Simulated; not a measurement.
Ideal-gas functions of H$_{3}$OPSeSi (`OP1[SiH2][Se]1`) at 298.15 K and 1 bar, from a frequency run at PBE0-D4/def2-TZVP.

Molar mass 157.04 g/mol, point group C1 (symmetry number 1), electronic degeneracy 1, moments of inertia 124.029, 228.378, 303.967 u Å². Harmonic wavenumbers (cm⁻¹, unscaled): 191, 214, 304, 338, 392, 503, 539, 562, 639, 802, 935, 1042, 2242, 2263, 3845.

Use S(trans) = R[1.5 ln M + 2.5 ln T − 1.1517]; rotational temperatures θ = 24.2544 K / I; S(rot) = R[ln(√π/σ · √(T³/θAθBθC)) + 1.5]; for each mode x = 1.438777 ν̃/T, S = R[x/(eˣ − 1) − ln(1 − e⁻ˣ)] and H = RT x/(eˣ − 1); 1 cm⁻¹ = 0.0119627 kJ/mol; R = 8.31446 J/(mol·K).

Task: By hand: the entropy, in J/(mol·K).

Result: Translation 171.9. Rotation: θ = 0.1956, 0.1062, 0.0798 K, giving 114.9. Vibration, mode by mode: 9.28, 8.41, 5.84, 5.11, 4.15, 2.72, 2.37, 2.18, 1.62, 0.86, 0.51, 0.33, 0.00, 0.00, 0.00, in all 43.4. Electronic 0.0. Sum 330.2 J/(mol·K).

Task: By hand: H − E and G − E in kJ/mol, counted from the electronic energy.

Result: Zero-point energy ½ × 14811 × 0.0119627 = 88.6; thermal vibration 8.2; translation, rotation and pV give 4 RT = 9.9. H − E = 106.7 kJ/mol, and G − E = 106.7 − 298.15 × 330.2/1000 = 8.3 kJ/mol.

Vibration gives 13 % of the entropy. The sum counts one conformer and one mirror image; others add a mixing term.

Wall-clock times of runs on this molecule (7 atoms): PBE0-D4/def2-TZVP relaxation, 3.2 min; PBE0-D4/def2-TZVP vibrational analysis, 5.3 min. They ran on 2 threads of AMD EPYC. The hosts were shared, so the times are rough. The program was a development build.
